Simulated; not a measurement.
Consider the cleavage of the Si–Al bond: `C[S][Al]([OH])[SiH3]` + `C=CNC` → `C=CN(C)[SiH3]` + `C[S][AlH][OH]`.

Program: an electronic-structure code. Geometries: PBE0-D4/def2-TZVP. ΔE: electronic, gas phase. CCSD(T)/CBS is the MP2 limit (def2-TZVPP, def2-QZVPP) plus CCSD(T) − MP2 in def2-TZVPP, frozen cores. One conformer a species, not always the lowest.

| species | CCSD/def2-TZVPP energy (Eh) |
| --- | --- |
| `C[S][Al]([OH])[SiH3]` | -1046.22385 |
| `C=CNC` | -172.91602 |
| `C=CN(C)[SiH3]` | -463.18611 |
| `C[S][AlH][OH]` | -755.97123 |

Problem. Work out ΔE.

Solution. ΔE = (-463.18611) + (-755.97123) − (-1046.22385) − (-172.91602) = -0.01747 Eh = -45.9 kJ/mol. CCSD(T)/CBS gives -46.3 kJ/mol.

Largest T1 diagnostic among the species: 0.013.

The D4 term adds −5.4 kJ/mol with B3LYP and −2.5 kJ/mol with PBE0; it sums over pairs of atoms, weighted by their polarisabilities, and B3LYP, whose exchange is more repulsive, gets the larger term. From PBE to PBE0 (25 % exact exchange), in def2-TZVPP and without D4, ΔE moves by −6.6 kJ/mol.

B3LYP here is the variant with VWN-RPA as its local correlation; programs differ in this.

Wall-clock times of runs on species here (9 to 14 atoms): PBE0-D4/def2-TZVPP single point (4 runs), 2.8 to 4.7 s each; PBE0-D4/def2-TZVP vibrational analysis (3 runs), 2.2 to 3.8 min each. They ran on 2 to 4 threads of various Arm Neoverse and Intel Xeon processors (where recorded). Some hosts were shared with other jobs. The program was a development build.
